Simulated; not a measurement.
The numbers below are computed, except where a source is named.
Q: The berkelium ion Bk4+, 93 electrons, occupied as [Rn] 5f7. Level of theory: scalar-relativistic Kohn-Sham, PBEsol, spin-polarised, spherical densities, point nucleus; open shells are filled with parallel spins first (spin-orbit coupling, left out, can overturn this in heavy ions) (a radial shooting solver on a logarithmic mesh with Libxc functionals). Some entries of the table are withheld. Estimate them.

orbital  occ.  eigenvalue (eV)  r(max) (bohr)  <1/r> (bohr^-1)
1s down     1        -132376.2       0.007336            136.1
1s up       1        -132376.2       0.007336            136.1
2s up       1        -25302.19        0.04437            32.07
2s down     1        -25302.15        0.04437            32.07
2p up       3        -20582.51        0.03858            25.85
2p down     3        -20582.47        0.03858            25.85
3s up       1        -6530.160         0.1261            11.75
3s down     1        -6529.223         0.1261            11.75
3p up       3        -5237.824         0.1304            10.02
3p down     3        -5236.836         0.1303            10.02
3d up       5        -4214.649         0.1068            9.235
3d down     5        -4213.863         0.1068            9.236
4s up       1        -1748.264         0.2800            5.141
4s down     1        -1747.631         0.2800            5.140
4p up       3        -1327.452         0.3022            4.447
4p down     3        -1326.904         0.3022            4.447
4d up       5        -938.2911         0.3047            4.015
4d down     5        -937.6813         0.3048            4.015
4f up       7        -537.3521         0.2618            3.677
4f down     7        -536.4231         0.2619            3.678
5s up       1        -433.7159         0.5739            2.358
5s down     1        -430.7624         0.5729            2.367
5p up       3        -300.4234         0.6411            2.014
5p down     3        -296.6555         0.6396            2.022
5d up       5        -169.3405            (1)            1.690
5d down     5        -164.9194            (2)            1.697
6s up       1              (3)          1.195            1.031
6s down     1              (4)          1.200            1.017
6p up       3         -65.6108          1.423           0.8277
6p down     3         -62.7323          1.439           0.8098
5f up       7         -49.3147         0.8822            1.185
5f down     0         -44.9418         0.8805            1.169

A: 
(1) 5d up r(max) (bohr): 0.7174
(2) 5d down r(max) (bohr): 0.7149
(3) 6s up eigenvalue (eV): -99.2063
(4) 6s down eigenvalue (eV): -95.2478

Run time: the calculation behind this took 0.39 s of wall time on one thread (processor not recorded).
